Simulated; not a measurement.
Species: C$_{2}$H$_{4}$NO, SMILES `C[N+]C=O` (charge 1, multiplicity 3).

Question: Give a relaxed geometry from the program with B3LYP-D3(BJ)/def2-TZVP.

Answer: One answer among several that fit: the end point of this relaxation (other conformers can exist; outside a Z-matrix the atoms follow the SMILES, hydrogens last).
Cartesian coordinates (Å) in one orientation:
```xyz
8

C      1.109     0.105     0.077
N     -0.073    -0.337    -0.499
C     -1.469    -0.200    -0.192
O     -1.668     0.447     0.790
H      1.200    -0.280     1.108
H      1.949    -0.258    -0.529
H      1.127     1.209     0.114
H     -2.174    -0.686    -0.868
```
